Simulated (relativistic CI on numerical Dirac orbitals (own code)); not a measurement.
**Electric-dipole lines of Db104+**

Computed by Dirac equation for one electron, model QED (radiative potential, 1s self-energy scaled to tabulated hydrogen-like ionisation energies) (own radial code, finite nucleus).

CI space: 1s, 2s, 2p, 3s, 3p, 3d, 4s, 4p, 4d, 4f, 5s, 5p, 5d, 5f, 5g, 6s, 6p, 6d. Levels of other configurations are missing.

```csv
λ vac (nm),Lower,Upper,A (s⁻¹),E lower (eV),E upper (eV)
0.04092,2p 2P°_1/2 [2],3d 2D_3/2 [7],8.24e+15,133592,163889
0.05630,2p 2P°_3/2 [4],3d 2D_5/2 [9],7.65e+15,142476,164496
0.11401,3d 2D_5/2 [9],5f 2F°_7/2 [24],5.54e+14,164496,175370
0.15557,3d 2D_3/2 [7],4f 2F°_5/2 [14],1.68e+15,163889,171859
0.15566,3p 2P°_3/2 [8],4d 2D_5/2 [15],8.35e+14,163895,171860
0.16567,3d 2D_5/2 [9],4f 2F°_7/2 [16],1.66e+15,164496,171980
0.33442,4d 2D_3/2 [12],5f 2F°_5/2 [21],2.99e+14,171601,175308
0.33459,4p 2P°_3/2 [13],5d 2D_5/2 [22],1.69e+14,171603,175309
0.35311,4f 2F°_5/2 [14],5g 2G_7/2 [23],5.14e+14,171859,175370
0.35318,4d 2D_5/2 [15],5f 2F°_7/2 [24],3.14e+14,171860,175370
0.36179,4f 2F°_7/2 [16],5g 2G_9/2 [25],5.16e+14,171980,175407
0.46885,3p 2P°_1/2 [5],3d 2D_3/2 [7],5.17e+13,161245,163889
0.47845,3s 2S_1/2 [6],3p 2P°_3/2 [8],6.98e+13,161304,163895
0.61659,5p 2P°_3/2 [20],6d 2D_5/2 [30],4.93e+13,175177,177188
1.1324,4p 2P°_1/2 [10],4d 2D_3/2 [12],1.57e+13,170506,171601
1.1552,4s 2S_1/2 [11],4p 2P°_3/2 [13],1.71e+13,170530,171603
2.2522,5p 2P°_1/2 [17],5d 2D_3/2 [19],5.50e+12,174625,175176
2.2969,5s 2S_1/2 [18],5p 2P°_3/2 [20],5.55e+12,174637,175177
3.9499,6p 2P°_1/2 [26],6d 2D_3/2 [28],2.25e+12,176797,177111
4.0276,6s 2S_1/2 [27],6p 2P°_3/2 [29],2.19e+12,176804,177112
```

Terms are leading LS components. Brackets give the number of a level in order of energy, since labels repeat. The list gives strong lines, with weight on those to low levels, without lines whose two gauges differ by over a factor of 2.5. Levels whose partners in the same complex of configurations lie outside the list can be far off, and so can their lines. Rates are taken at the computed energies, electric ones in the length gauge.

Time and hardware: a run of the calculation behind this needed 1.5 s (wall time) on one thread (processor not recorded).
